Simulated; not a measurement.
One change: `C[CH2][In]([F])[SH]` becomes `[NH2][In]([F])[SH]`.

PBE0-D4/def2-TZVP geometries, multiplicity 1. Each molecule was computed in one conformer, which needn't be the lowest.

Elements past krypton have def2 core potentials.

| property | `C[CH2][In]([F])[SH]` |
| --- | --- |
| HOMO–LUMO gap (PBE0/def2-TZVPP) / eV | 6.40 |
| HOMO energy (PBE0/def2-TZVPP) / eV | -7.64 |
| LUMO energy (B3LYP/def2-TZVPP) / eV | -1.55 |
| HOMO energy (ωB97M-V/def2-TZVPP) / eV | -9.84 |
| HOMO energy (B3LYP/def2-TZVPP) / eV | -7.38 |
| size of the dipole moment (PBE/def2-TZVPP) / D | 4.35 |

Q: What does the change do to each property? (An estimate is asked.)

A: Computed: 
```json
{"property": "HOMO–LUMO gap (PBE0/def2-TZVPP) / eV", "`[NH2][In]([F])[SH]`": "6.02", "shift": "-0.38"}
{"property": "HOMO energy (PBE0/def2-TZVPP) / eV", "`[NH2][In]([F])[SH]`": "-7.71", "shift": "-0.07"}
{"property": "LUMO energy (B3LYP/def2-TZVPP) / eV", "`[NH2][In]([F])[SH]`": "-2.02", "shift": "-0.47"}
{"property": "HOMO energy (ωB97M-V/def2-TZVPP) / eV", "`[NH2][In]([F])[SH]`": "-9.95", "shift": "-0.11"}
{"property": "HOMO energy (B3LYP/def2-TZVPP) / eV", "`[NH2][In]([F])[SH]`": "-7.46", "shift": "-0.08"}
{"property": "size of the dipole moment (PBE/def2-TZVPP) / D", "`[NH2][In]([F])[SH]`": "2.39", "shift": "-1.96"}
```

With PBE0 the HOMO falls by 0.07 eV and the LUMO falls by 0.46 eV, so the gap narrows by about 0.39 eV. PBE moves the HOMO by 0.03 eV and ωB97M-V by -0.11 eV. Dipoles are sizes alone; their direction can turn.

B3LYP here is the variant with VWN-RPA as its local correlation; programs differ in this.

Positive LUMOs are unbound, so they and the gaps depend on the basis.

Wall times of runs on species here (7 to 11 atoms): PBE0-D4/def2-TZVPP single point (2 runs), 3.2 to 7 s each on 2 to 4 threads; wB97M-V/def2-TZVPP single point (2 runs), 12 to 25 s each on 2 to 4 threads; B97M-V/def2-TZVPP single point, 19 s on 4 threads; PBE0-D4/def2-TZVP relaxation (2 runs), 46 s to 4.1 min each on 2 to 4 threads; PBE0-D4/def2-TZVP vibrational analysis, 6.2 min on 4 threads. The processor was AMD EPYC 7R13 (where recorded). Some hosts were shared, and the program was a development build.
